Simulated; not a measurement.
Born–Oppenheimer molecular dynamics of F$_{3}$H$_{5}$OSi$_{2}$ (11 atoms, charge 0, multiplicity 1). It starts at the highest image of a converged band. Of that band: Neighbouring images differ by up to 1.8 eV, so the band resolves the path poorly. A vibrational analysis at the climbing image gives one clearly imaginary mode, 1332i cm⁻¹: a first-order saddle point.

Level of theory: RKS B3LYP-D4/def2-SVP.

```
ensemble                      : NVE (velocity Verlet)
time step                     : 0.5 fs
steps asked                   : 200
starting velocities drawn for : 100 K
seed                          : 10921
```

First frame:

```xyz
11
Properties=species:S:1:pos:R:3
Si -0.179 0.130 -0.073
H -0.179 0.696 1.512
F 1.155 -0.722 0.234
F 0.009 1.637 -0.613
F -0.602 -0.587 -1.485
O -1.746 -0.347 0.656
Si -3.144 -1.203 0.104
H -2.729 -2.575 -0.270
H -4.064 -1.212 1.268
H -3.720 -0.460 -1.040
H -1.195 0.210 1.496
```

Task: How far do the bonds stretch over the last three quarters of this one trajectory? (Pairs bonded in most of those frames.)

Result: 
```json
{"bond": "Si1–F3", "mean (Å)": "1.603", "spread (Å)": "0.022", "shortest": "1.57", "longest": "1.63"}
{"bond": "Si1–F4", "mean (Å)": "1.605", "spread (Å)": "0.024", "shortest": "1.57", "longest": "1.64"}
{"bond": "Si1–F5", "mean (Å)": "1.611", "spread (Å)": "0.025", "shortest": "1.56", "longest": "1.66"}
{"bond": "Si1–O6", "mean (Å)": "1.618", "spread (Å)": "0.050", "shortest": "1.54", "longest": "1.72"}
{"bond": "H2–H11", "mean (Å)": "0.766", "spread (Å)": "0.035", "shortest": "0.71", "longest": "0.81"}
{"bond": "O6–Si7", "mean (Å)": "1.672", "spread (Å)": "0.037", "shortest": "1.60", "longest": "1.73"}
{"bond": "Si7–H8", "mean (Å)": "1.490", "spread (Å)": "0.012", "shortest": "1.47", "longest": "1.51"}
{"bond": "Si7–H9", "mean (Å)": "1.485", "spread (Å)": "0.009", "shortest": "1.47", "longest": "1.50"}
{"bond": "Si7–H10", "mean (Å)": "1.490", "spread (Å)": "0.011", "shortest": "1.47", "longest": "1.51"}
```

Mean temperature of the second half: 1403 K. The conserved energy stayed within 0.14 meV per atom of its start (net change 0.058 meV per atom), so the integration is sound. The kinetic energy rose, since the run started high on the potential surface and went downhill. It ends in pieces (F3H3OSi2 + H2), so much of that is their flight and rotation, not heat. A run of 0.1 ps of so small a system gives no equilibrium averages. The orbitals stay closed-shell, which can raise the energy where a bond breaks towards radicals; this wasn't checked here.

Run time: 5.3 min on 4 threads of Arm Neoverse V1 (shared host), peak memory 0.28 GiB.
